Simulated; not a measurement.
A nudged elastic band was laid between two geometries of H$_{4}$InN (6 atoms, charge 0, multiplicity 1).

Theory: RKS revPBE-D4/def2-SVP.

```
movable images  : 9
climbing image  : yes
spring          : 5.0 eV/Å²
optimiser       : quadratic models (default)
start path      : through a guess of the saddle point
force threshold : 0.03 eV/Å
iteration limit : 60
end points      : relaxed
```

First end point:

```xyz
6
Properties=species:S:1:pos:R:3
N -0.060 -1.074 0.060
In 0.091 0.963 -0.054
H -0.615 -1.574 0.758
H 0.304 -1.720 -0.645
H 1.023 1.533 -1.401
H -0.703 1.809 1.236
```

Last end point:

```xyz
6
Properties=species:S:1:pos:R:3
N -0.061 -1.074 0.059
In 0.092 0.963 -0.054
H 0.304 -1.720 -0.645
H -0.613 -1.574 0.759
H 1.023 1.533 -1.402
H -0.702 1.809 1.236
```

Task: What changes between the two ends?

Result: No bond is made or broken. The dihedral H4–N1–In2–H6 goes from 176 to 5°. The two ends are copies of one structure, up to a mirror image or an exchange of like atoms.

Task: What energy profile does the band end with?

Result: It converged. The highest image is number 5 of 0 to 10, 8.9 kcal/mol above the ends, which have the same energy within 2 meV. A vibrational analysis at the climbing image gives one clearly imaginary mode, 369i cm⁻¹: a first-order saddle point.

| image | path coordinate (Å) | energy (kcal/mol) | dihedral H4–N1–In2–H6 (°) |
| --- | --- | --- | --- |
| 0 | 0.00 | 0.0 | 176 |
| 1 | 0.35 | 0.9 | 180 |
| 2 | 0.70 | 3.2 | -169 |
| 3 | 1.05 | 6.0 | -156 |
| 4 | 1.39 | 8.1 | -141 |
| 5 | 1.74 | 8.9 | -126 |
| 6 | 2.10 | 8.1 | -107 |
| 7 | 2.46 | 5.8 | -86 |
| 8 | 2.82 | 3.0 | -63 |
| 9 | 3.17 | 0.7 | -36 |
| 10 | 3.53 | 0.0 | 5 |

Task: What is the geometry of the highest image?

Result: 
```xyz
6
Properties=species:S:1:pos:R:3
N -0.298 -1.187 0.289
In 0.005 0.899 -0.024
H -0.456 -1.615 -0.642
H 0.617 -1.590 0.561
H 1.235 1.503 -1.136
H -1.061 1.927 0.906
```

Task: What are the harmonic wavenumbers there?

Result: 369i, 380, 465, 488, 582, 671, 778, 1502, 1652, 1712, 3330, 3412 cm⁻¹.

The band took 21 iterations and of the order of 2.2 core-minutes.

The run took 2.2 min on 1 thread of Intel(R) Xeon(R) 6975P-C (Granite Rapids), with other jobs on the host, peak memory 0.12 GiB.
